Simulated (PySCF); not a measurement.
CH4OSe2, SMILES [Se]([SeH])OC. Atoms are numbered in the order given.

```xyz
8

Se     0.4538    -0.1929     0.8635
O      1.6919    -0.6531    -0.3555
C      1.3475    -1.7383    -1.1924
H      0.4940    -1.4851    -1.8483
H      2.2257    -1.9430    -1.8235
H      1.0957    -2.6452    -0.6131
Se    -1.1438     0.8421    -0.4234
H     -1.9765    -0.3433    -0.6807
```
Charge 0, spin multiplicity 1.

Geometry optimised at ωB97X-D3(BJ)/def2-SVP. Other conformers were not sampled.

Two levels are set side by side: PBE/pcSseg-1 (PySCF) and HF/pcSseg-1 (PySCF). GIAO shifts against H2O (¹⁷O), Me2Se (⁷⁷Se), TMS (¹H), TMS (¹³C) at the same level; non-relativistic, no solvent, atoms listed together averaged. Differences are taken from unrounded values.

| quantity | HF |
|---|---|
| δ(⁷⁷Se) of Se1 (ppm) | 1219.2 |
| δ(¹⁷O) of O2 (ppm) | -38.8 |
| δ(¹³C) of C3 (ppm) | 58.4 |
| δ(⁷⁷Se) of Se7 (ppm) | 143.3 |
| δ(¹H) of H8 (ppm) | 4.40 |

Q: What does PBE give, and how far is it from HF? (Estimate from the structure and the level; the computed values follow.)

A: 
| quantity | PBE | PBE minus HF |
|---|---|---|
| δ(⁷⁷Se) of Se1 (ppm) | 1450.2 | 231.0 |
| δ(¹⁷O) of O2 (ppm) | 53.3 | 92.1 |
| δ(¹³C) of C3 (ppm) | 64.6 | 6.2 |
| δ(⁷⁷Se) of Se7 (ppm) | 98.2 | -45.1 |
| δ(¹H) of H8 (ppm) | 4.80 | 0.40 |

Rough cost on one machine, each run with all the roots and properties that it gave: HF against PBE within a factor of 2.
